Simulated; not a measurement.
**Molecular dynamics of CH5AlCl2**

Input file:

```yaml
crystal:
  periodic: [false, false, false]
  atoms:
    - { symbol: Al, position_ang: [-0.061077, -0.383571, 0.101647] }
    - { symbol: C, position_ang: [-0.051193, -0.071482, 2.185937] }
    - { symbol: H, position_ang: [-1.049013, 0.0276, 2.615638] }
    - { symbol: H, position_ang: [0.612603, -0.546714, 2.911774] }
    - { symbol: H, position_ang: [0.36186, 0.932191, 2.025299] }
    - { symbol: Cl, position_ang: [1.772207, 0.113689, -0.794568] }
    - { symbol: Cl, position_ang: [-1.890377, 0.171692, -0.764767] }
    - { symbol: H, position_ang: [-0.075988, -2.030614, 0.613084] }
    - { symbol: H, position_ang: [-0.047224, -1.356491, 1.421656] }
basis:
  gaussian: { orbitals: def2-SVP }
hamiltonian:
  xc: hf
md:
  timestep: 0.5
  n_steps: 200
  ensemble: nve
  temperature: 300.0
  initial_velocities: maxwell_boltzmann
  seed: 10021
```

Run as:

```bash
$ dft run input.yaml --threads 1 --pin off --max-ram 2048MiB --backend cpu --events-out ev --progress --plain --runs-dir out
```

It starts at the highest image of a converged band. Of that band: Neighbouring images differ by up to 2.2 eV, so the band resolves the path poorly. A vibrational analysis at the climbing image gives one clearly imaginary mode, 1841i cm⁻¹: a first-order saddle point.

Output, in part (one step line in 4, the closing report, with atoms numbered from 0):

```
md step     0: t =     0.00 fs  T =   300.0 K  F+E_penalty+E_count = -32690.74883148 eV  E_kin = 0.271446 eV  conserved = -32690.47738548 eV  (34 SCF iters)
md step     4: t =     2.00 fs  T =   250.6 K  F+E_penalty+E_count = -32690.70289195 eV  E_kin = 0.226731 eV  conserved = -32690.47616098 eV  (33 SCF iters)
md step     8: t =     4.00 fs  T =   326.2 K  F+E_penalty+E_count = -32690.77147790 eV  E_kin = 0.295165 eV  conserved = -32690.47631259 eV  (33 SCF iters)
md step    12: t =     6.00 fs  T =   530.5 K  F+E_penalty+E_count = -32690.95713566 eV  E_kin = 0.479967 eV  conserved = -32690.47716847 eV  (33 SCF iters)
md step    16: t =     8.00 fs  T =   828.9 K  F+E_penalty+E_count = -32691.22622237 eV  E_kin = 0.749996 eV  conserved = -32690.47622622 eV  (33 SCF iters)
md step    20: t =    10.00 fs  T =  1299.2 K  F+E_penalty+E_count = -32691.65384974 eV  E_kin = 1.175522 eV  conserved = -32690.47832734 eV  (35 SCF iters)
md step    24: t =    12.00 fs  T =  1549.3 K  F+E_penalty+E_count = -32691.87944575 eV  E_kin = 1.401844 eV  conserved = -32690.47760191 eV  (33 SCF iters)
md step    28: t =    14.00 fs  T =  1661.1 K  F+E_penalty+E_count = -32691.97998492 eV  E_kin = 1.503016 eV  conserved = -32690.47696869 eV  (33 SCF iters)
md step    32: t =    16.00 fs  T =  1778.8 K  F+E_penalty+E_count = -32692.08804577 eV  E_kin = 1.609485 eV  conserved = -32690.47856106 eV  (33 SCF iters)
md step    36: t =    18.00 fs  T =  1705.8 K  F+E_penalty+E_count = -32692.01945745 eV  E_kin = 1.543411 eV  conserved = -32690.47604687 eV  (34 SCF iters)
md step    40: t =    20.00 fs  T =  1781.5 K  F+E_penalty+E_count = -32692.08983765 eV  E_kin = 1.611911 eV  conserved = -32690.47792689 eV  (33 SCF iters)
md step    44: t =    22.00 fs  T =  1771.9 K  F+E_penalty+E_count = -32692.07996150 eV  E_kin = 1.603254 eV  conserved = -32690.47670721 eV  (27 SCF iters)
md step    48: t =    24.00 fs  T =  1741.6 K  F+E_penalty+E_count = -32692.05295946 eV  E_kin = 1.575879 eV  conserved = -32690.47708027 eV  (26 SCF iters)
md step    52: t =    26.00 fs  T =  1777.1 K  F+E_penalty+E_count = -32692.08483103 eV  E_kin = 1.607913 eV  conserved = -32690.47691761 eV  (27 SCF iters)
md step    56: t =    28.00 fs  T =  1821.1 K  F+E_penalty+E_count = -32692.12535515 eV  E_kin = 1.647787 eV  conserved = -32690.47756786 eV  (27 SCF iters)
md step    60: t =    30.00 fs  T =  1874.4 K  F+E_penalty+E_count = -32692.17250280 eV  E_kin = 1.695989 eV  conserved = -32690.47651393 eV  (34 SCF iters)
md step    64: t =    32.00 fs  T =  2034.8 K  F+E_penalty+E_count = -32692.31889741 eV  E_kin = 1.841162 eV  conserved = -32690.47773547 eV  (33 SCF iters)
md step    68: t =    34.00 fs  T =  2072.3 K  F+E_penalty+E_count = -32692.35187811 eV  E_kin = 1.875039 eV  conserved = -32690.47683884 eV  (27 SCF iters)
md step    72: t =    36.00 fs  T =  2148.8 K  F+E_penalty+E_count = -32692.42125935 eV  E_kin = 1.944291 eV  conserved = -32690.47696825 eV  (27 SCF iters)
md step    76: t =    38.00 fs  T =  2196.9 K  F+E_penalty+E_count = -32692.46631454 eV  E_kin = 1.987795 eV  conserved = -32690.47851993 eV  (25 SCF iters)
md step    80: t =    40.00 fs  T =  2065.9 K  F+E_penalty+E_count = -32692.34521984 eV  E_kin = 1.869297 eV  conserved = -32690.47592314 eV  (26 SCF iters)
md step    84: t =    42.00 fs  T =  2091.4 K  F+E_penalty+E_count = -32692.37064890 eV  E_kin = 1.892306 eV  conserved = -32690.47834256 eV  (25 SCF iters)
md step    88: t =    44.00 fs  T =  1973.7 K  F+E_penalty+E_count = -32692.26201338 eV  E_kin = 1.785855 eV  conserved = -32690.47615811 eV  (26 SCF iters)
md step    92: t =    46.00 fs  T =  1948.3 K  F+E_penalty+E_count = -32692.23994830 eV  E_kin = 1.762833 eV  conserved = -32690.47711535 eV  (25 SCF iters)
md step    96: t =    48.00 fs  T =  1963.5 K  F+E_penalty+E_count = -32692.25375353 eV  E_kin = 1.776586 eV  conserved = -32690.47716747 eV  (26 SCF iters)
md step   100: t =    50.00 fs  T =  1961.2 K  F+E_penalty+E_count = -32692.25145400 eV  E_kin = 1.774544 eV  conserved = -32690.47691001 eV  (34 SCF iters)
md step   104: t =    52.00 fs  T =  2034.4 K  F+E_penalty+E_count = -32692.31837213 eV  E_kin = 1.840747 eV  conserved = -32690.47762555 eV  (33 SCF iters)
md step   108: t =    54.00 fs  T =  2045.3 K  F+E_penalty+E_count = -32692.32776420 eV  E_kin = 1.850609 eV  conserved = -32690.47715474 eV  (33 SCF iters)
md step   112: t =    56.00 fs  T =  2020.2 K  F+E_penalty+E_count = -32692.30496233 eV  E_kin = 1.827913 eV  conserved = -32690.47704926 eV  (33 SCF iters)
md step   116: t =    58.00 fs  T =  2041.8 K  F+E_penalty+E_count = -32692.32436429 eV  E_kin = 1.847436 eV  conserved = -32690.47692806 eV  (34 SCF iters)
md step   120: t =    60.00 fs  T =  2036.6 K  F+E_penalty+E_count = -32692.32066755 eV  E_kin = 1.842782 eV  conserved = -32690.47788557 eV  (34 SCF iters)
md step   124: t =    62.00 fs  T =  1959.8 K  F+E_penalty+E_count = -32692.24965135 eV  E_kin = 1.773273 eV  conserved = -32690.47637848 eV  (32 SCF iters)
md step   128: t =    64.00 fs  T =  1963.5 K  F+E_penalty+E_count = -32692.25512739 eV  E_kin = 1.776596 eV  conserved = -32690.47853104 eV  (33 SCF iters)
md step   132: t =    66.00 fs  T =  1792.8 K  F+E_penalty+E_count = -32692.09855459 eV  E_kin = 1.622188 eV  conserved = -32690.47636687 eV  (26 SCF iters)
md step   136: t =    68.00 fs  T =  1714.5 K  F+E_penalty+E_count = -32692.02877531 eV  E_kin = 1.551326 eV  conserved = -32690.47744963 eV  (32 SCF iters)
md step   140: t =    70.00 fs  T =  1609.2 K  F+E_penalty+E_count = -32691.93313653 eV  E_kin = 1.456005 eV  conserved = -32690.47713150 eV  (34 SCF iters)
md step   144: t =    72.00 fs  T =  1534.1 K  F+E_penalty+E_count = -32691.86458133 eV  E_kin = 1.388046 eV  conserved = -32690.47653549 eV  (25 SCF iters)
md step   148: t =    74.00 fs  T =  1601.2 K  F+E_penalty+E_count = -32691.92704176 eV  E_kin = 1.448765 eV  conserved = -32690.47827718 eV  (33 SCF iters)
md step   152: t =    76.00 fs  T =  1557.4 K  F+E_penalty+E_count = -32691.88573490 eV  E_kin = 1.409158 eV  conserved = -32690.47657648 eV  (34 SCF iters)
md step   156: t =    78.00 fs  T =  1589.3 K  F+E_penalty+E_count = -32691.91561642 eV  E_kin = 1.437988 eV  conserved = -32690.47762853 eV  (25 SCF iters)
md step   160: t =    80.00 fs  T =  1601.5 K  F+E_penalty+E_count = -32691.92577135 eV  E_kin = 1.449070 eV  conserved = -32690.47670156 eV  (34 SCF iters)
md step   164: t =    82.00 fs  T =  1635.8 K  F+E_penalty+E_count = -32691.95747485 eV  E_kin = 1.480062 eV  conserved = -32690.47741319 eV  (33 SCF iters)
md step   168: t =    84.00 fs  T =  1697.2 K  F+E_penalty+E_count = -32692.01248829 eV  E_kin = 1.535690 eV  conserved = -32690.47679787 eV  (34 SCF iters)
md step   172: t =    86.00 fs  T =  1794.1 K  F+E_penalty+E_count = -32692.10162553 eV  E_kin = 1.623360 eV  conserved = -32690.47826548 eV  (36 SCF iters)
md step   176: t =    88.00 fs  T =  1758.8 K  F+E_penalty+E_count = -32692.06848547 eV  E_kin = 1.591387 eV  conserved = -32690.47709799 eV  (34 SCF iters)
md step   180: t =    90.00 fs  T =  1728.8 K  F+E_penalty+E_count = -32692.04168767 eV  E_kin = 1.564264 eV  conserved = -32690.47742356 eV  (33 SCF iters)
md step   184: t =    92.00 fs  T =  1646.6 K  F+E_penalty+E_count = -32691.96732348 eV  E_kin = 1.489883 eV  conserved = -32690.47744036 eV  (32 SCF iters)
md step   188: t =    94.00 fs  T =  1545.0 K  F+E_penalty+E_count = -32691.87424096 eV  E_kin = 1.397954 eV  conserved = -32690.47628733 eV  (34 SCF iters)
md step   192: t =    96.00 fs  T =  1594.4 K  F+E_penalty+E_count = -32691.92089270 eV  E_kin = 1.442690 eV  conserved = -32690.47820247 eV  (33 SCF iters)
md step   196: t =    98.00 fs  T =  1577.1 K  F+E_penalty+E_count = -32691.90348209 eV  E_kin = 1.426999 eV  conserved = -32690.47648339 eV  (26 SCF iters)
md step   200: t =   100.00 fs  T =  1649.9 K  F+E_penalty+E_count = -32691.97074070 eV  E_kin = 1.492887 eV  conserved = -32690.47785403 eV  (35 SCF iters)
Total energy: -32691.97074070 eV, -1201.4077653073 hartree
Atom 0 at    -0.057612     0.504431     0.264913 Å, force    -0.468333    -1.159429     2.752604 eV/Å
Atom 1 at    -0.084137     0.332528     2.292291 Å, force     1.599251     0.028662    -0.549707 eV/Å
Atom 2 at    -0.983117     0.661002     2.796755 Å, force    -0.445682    -0.188079     0.005074 eV/Å
Atom 3 at     0.211954    -0.728752     2.626179 Å, force    -0.556478     1.642992    -0.683310 eV/Å
Atom 4 at     0.713229     1.026379     2.641010 Å, force    -0.263778    -0.572536     0.112690 eV/Å
Atom 5 at     1.578922    -0.038875    -0.792850 Å, force     1.769281     0.083854    -0.790390 eV/Å
Atom 6 at    -1.721313     0.017537    -0.791534 Å, force    -1.634261     0.164559    -0.846964 eV/Å
Atom 7 at     0.418865   -10.795887    -1.258539 Å, force     0.023559    -0.018667    -0.097015 eV/Å
Atom 8 at     0.592938   -10.933398    -1.974509 Å, force    -0.023560     0.018644     0.097016 eV/Å
Dipole moment:     0.051161     0.443601     0.331644 e Å
```

The run went to its last step. The conserved energy stayed within 0.21 meV per atom of its start (net change -0.052 meV per atom), so the integration is sound. The kinetic energy rose, since the run started high on the potential surface and went downhill. It ends in pieces (CH3AlCl2 + H2), so much of that is their flight and rotation, not heat. A run of 0.1 ps of so small a system gives no equilibrium averages. The orbitals stay closed-shell, which can raise the energy where a bond breaks towards radicals; this wasn't checked here.

Between its relaxed ends the band would form Al1–H8, C2–H9 and break Al1–C2, H8–H9. These pairs go: Al1–H8 1.72 → 11.41 Å, C2–H9 1.50 → 12.07 Å, Al1–C2 2.11 → 2.03 Å, H8–H9 1.05 → 0.75 Å. In the last frame they stand as before the step (other bonds may differ from the relaxed reactants and products). Also parted: Al1–H9 1.64 → 11.67 Å. It ends as CH3AlCl2 + H2. Pairs count as bonded within 1.25 times the sum of covalent radii (0.12 Å more for H–H).

Last frame:

```xyz
9
Properties=species:S:1:pos:R:3
Al -0.058 0.504 0.265
C -0.084 0.333 2.292
H -0.983 0.661 2.797
H 0.212 -0.729 2.626
H 0.713 1.026 2.641
Cl 1.579 -0.039 -0.793
Cl -1.721 0.018 -0.791
H 0.419 -10.796 -1.258
H 0.593 -10.933 -1.974
```

Time of the run: 4.2 min on 1 thread of Arm Neoverse V2 (shared host), peak memory 0.17 GiB.
